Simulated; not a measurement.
Calculated with an electronic-structure code (gas phase, PBE0-D4/def2-TZVP geometries, no zero-point term in ΔE). CBS: MP2 limit from def2 TZ/QZ plus the TZ coupled-cluster correction, frozen cores. This one scheme is used for every species. Functionals use def2-TZVPP. Each species was taken in one conformer, which may not be the lowest.

Reaction (ligand exchange at the Si–C bond): `C#C[SiH](F)F` + `O[SiH3]` → `F[SiH](F)O[SiH3]` + `C#C`

CCSD(T)/CBS gives -1.05 eV.

Question: Another level gave -1.03 eV. Which?
A. r2SCANh/def2-TZVPP
B. BHLYP/def2-TZVPP
C. revPBE/def2-TZVPP
D. BLYP/def2-TZVPP

Answer: A. r2SCANh -1.03, BHLYP -1.12, BLYP -0.96, revPBE -0.85 eV.

Largest T1 diagnostic among the species: 0.013.

From BLYP to BHLYP (50 % exact exchange), in def2-TZVPP and without D4, ΔE moves by −0.16 eV. In def2-TZVPP, CCSD(T) changes the Hartree–Fock value by +0.16 eV (the triples alone add +0.03 eV) and MP2 changes it by +0.18 eV. At CCSD(T), def2-SVP lies +0.04 eV from the extrapolated value and def2-TZVPP +0.01 eV.

CCSD(T)/CBS has its own doubt, a few kJ/mol and more with outer-core shells, so smaller differences from it don't rank the levels.

Wall times of runs on species here (4 to 9 atoms): CCSD(T)/def2-SVP single point (4 runs), 0.25 to 3.5 s each; PBE0-D4/def2-TZVP vibrational analysis (4 runs), 6 s to 2.1 min each. They ran on 2 to 4 threads of Intel Xeon Platinum 8375C (where recorded). Some hosts were shared with other jobs. The program was a development build.
